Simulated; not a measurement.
The cluster Si2N4. The state is a singlet with charge 0. Geometry r2SCAN-D4/def2-SVP.

Cartesian coordinates in Å:
```
Si 0.415 -1.757 0.508
Si -1.813 0.466 -0.107
N -0.998 -0.921 0.286
N 1.574 -0.112 0.008
N 0.878 0.811 -0.251
N -0.056 1.514 -0.442
```

The restricted singlet is unstable towards broken spin symmetry in Hartree–Fock (as tested in another run); at PBE-D4/def2-SVP, PBE-D4/def2-TZVP, B97M-V/def2-TZVP, PBE0-D4/def2-SVP and others this wasn't settled. The structure comes from a short search, and lower isomers may exist.

Task: Estimate the orbital energies around the gap (eV) with PBE-D4/def2-SVP, PBE-D4/def2-TZVP, B97M-V/def2-TZVP, PBE0-D4/def2-SVP, ωB97M-V/def2-TZVP.

Result: 
```csv
orbital,PBE-D4/def2-SVP,PBE-D4/def2-TZVP,B97M-V/def2-TZVP,PBE0-D4/def2-SVP,ωB97M-V/def2-TZVP
HOMO−5,-7.85,-7.96,-8.30,-9.05,-11.39
HOMO−4,-7.82,-7.85,-7.99,-9.04,-11.15
HOMO−3,-7.60,-7.71,-7.96,-8.96,-11.13
HOMO−2,-7.19,-7.25,-7.40,-8.44,-10.61
HOMO−1,-7.13,-7.18,-7.37,-8.39,-10.48
HOMO,-6.20,-6.25,-6.51,-7.27,-9.27
LUMO,-3.29,-3.32,-3.12,-2.54,-0.55
LUMO+1,-2.65,-2.77,-2.61,-1.89,0.16
LUMO+2,-2.35,-2.53,-2.33,-1.48,0.38
LUMO+3,-0.63,-0.87,-0.56,0.23,1.83
LUMO+4,-0.38,-0.58,-0.22,0.74,2.16
LUMO+5,0.15,-0.34,-0.08,1.03,2.79
```

Timing: 5 timed runs behind this (inputs of 6 atoms) needed 1.1 to 11 s of wall time each (median 2.5 s), on 2 threads of Arm Neoverse V2. For example: PBE-D4/def2-SVP single point, 1.1 s; wB97M-V/def2-TZVP single point, 11 s. The times give a sense of scale, and aren't a controlled comparison. The hosts were shared with other jobs. The program was a development build.
